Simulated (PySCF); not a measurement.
Species: trans-W(N2)2(CO)4, C4N4O4W (singlet state).
SMILES: `N#[N]->[W](<-[C-]#[O+])(<-[C-]#[O+])(<-[C-]#[O+])(<-[C-]#[O+])<-[N]#N`

Computed with PySCF 2.14.0, PBE0-D3(BJ)/def2-SVP geometry optimisation, gas phase, def2 core potentials past Kr.

Take the most abundant isotopes and a rigid rotor. 

(1) What are A, B and C (MHz)?

(2) What kind of rotor is it?

(3) Is it planar, by Δ = Ic − Ia − Ib?

(4) Give the other two planar moments, Paa and Pbb, and the rms extents of the mass along the axes.

## Answers

(1) Ia = 838.92, Ib = 839.14, Ic = 864.70 u·Å²; 505379 MHz·u·Å²/I gives A = 602.4, B = 602.3, C = 584.5 MHz.

(2) An oblate symmetric top, as the point group D4h requires two equal moments: κ = (2 × 602.3 − 602.4 − 584.5)/(602.4 − 584.5) ≈ 0.98.

(3) Not planar: Δ = Ic − Ia − Ib = -813.36 u·Å². For a rigid frame Δ = −2 Σ m c², so Σ m c² = 406.68 u·Å² lies off the ab plane. The atom farthest from that plane is 3.19 Å away.

(4) Paa = Σ m a² = (Ib + Ic − Ia)/2 = 432.46 and Pbb = Σ m b² = (Ia + Ic − Ib)/2 = 432.24 u·Å². With the mass M = 351.94 u, the rms extents √(P/M) along a, b and c are 1.11, 1.11, 1.07 Å.

The point group D4h allows no dipole (computed: 0.01 D), so a rigid rotor has no electric-dipole lines.

Question: Estimate the classical rotational partition function at 25 K, 50 K and 100 K.

Answer: Point group D4h, symmetry number σ = 8; q = (√π/σ)·√((kT/h)³/(ABC)), k/h = 20836.6 MHz/K: 5720 at 25 K, 16200 at 50 K, 45800 at 100 K.

Stationary, but not proved a minimum. Constants of a rigid frame at the computed geometry: no zero-point averaging, no centrifugal distortion.

Cost: the PBE0-D3(BJ)/def2-SVP geometry optimisation behind this (13 atoms in its input) took 4 min of wall time on one thread of Intel Xeon Platinum 8488C, with a peak memory of 0.96 GiB. The host was shared with other jobs, which can slow a run.
